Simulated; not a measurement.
Ra15+, configuration [Xe] 4f14 5d5 (the NIST ground configuration).

All-electron calculation, Dirac Kohn-Sham, LB94 model potential, spin-unpolarised, spherical densities, finite nucleus; open shells fill j = l - 1/2 first; Fermi nuclear charge, rms radius 5.7211 fm. Program: a radial shooting solver on a logarithmic mesh with Libxc functionals.

Energy parts (hartree):
part                   energy
kinetic            29963.0136
electron-nucleus  -63178.2333
Hartree             8679.0326
(The LB94 potential has no energy functional, so no total or exchange-correlation energy is given.)

Orbitals (lengths in bohr, moments of r in powers of bohr; r(max) is where P^2 peaks; r(90%) holds 90 % of the orbital's charge):
orbital,occ.,eigenvalue (hartree),r(90%),<r^2>,r(max)
1s1/2,2,-3840.832,0.0268,0.0002957,0.008778
2s1/2,2,-714.6786,0.0952,0.004384,0.05184
2p1/2,2,-689.5937,0.0827,0.003041,0.03734
2p3/2,4,-575.7457,0.0955,0.004210,0.04581
3s1/2,2,-185.4461,0.231,0.02833,0.1461
3p1/2,2,-173.8174,0.223,0.02553,0.1355
3p3/2,4,-147.9132,0.247,0.03168,0.1523
3d3/2,4,-128.8494,0.222,0.02391,0.1175
3d5/2,6,-123.4661,0.229,0.02557,0.1221
4s1/2,2,-53.31566,0.492,0.1333,0.3263
4p1/2,2,-48.12177,0.496,0.1334,0.3225
4p3/2,4,-41.54431,0.546,0.1620,0.3560
4d3/2,4,-33.07167,0.558,0.1632,0.3447
4d5/2,6,-31.84218,0.573,0.1724,0.3546
4f5/2,6,-20.75577,0.592,0.1700,0.3044
4f7/2,8,-20.44458,0.600,0.1747,0.3089
5s1/2,2,-18.91518,1.00,0.5663,0.6795
5p1/2,2,-16.91186,1.05,0.6133,0.7004
5p3/2,4,-15.29710,1.14,0.7321,0.7688
5d3/2,4,-12.24880,1.27,0.8839,0.8297
5d5/2,1,-11.98592,1.30,0.9246,0.8506

The highest occupied level is 5d5/2 at -326.15 eV. The electron density at the nucleus is 4.437e+06 e/bohr^3. Summed over all electrons, <r^2> = 15.55 bohr^2, which gives a Langevin (diamagnetic) susceptibility term of -12.3 x 10^-6 cm^3/mol. The density falls to 0.001 e/bohr^3 at r = 2.00 bohr. For comparison, the ionisation energy in NIST's Atomic Spectra Database is 324 eV (theoretical). In exact Kohn-Sham theory the highest level is minus the ionisation energy, but local and semilocal functionals leave it too shallow, through self-interaction and a potential that decays too fast; potentials with the right tail come closer.

Beside tabulated values, note that spin-unpolarised runs miss the spin-polarisation part of the exchange energy of open shells.

Timing: the run behind this took 0.24 s on one thread (processor not recorded).
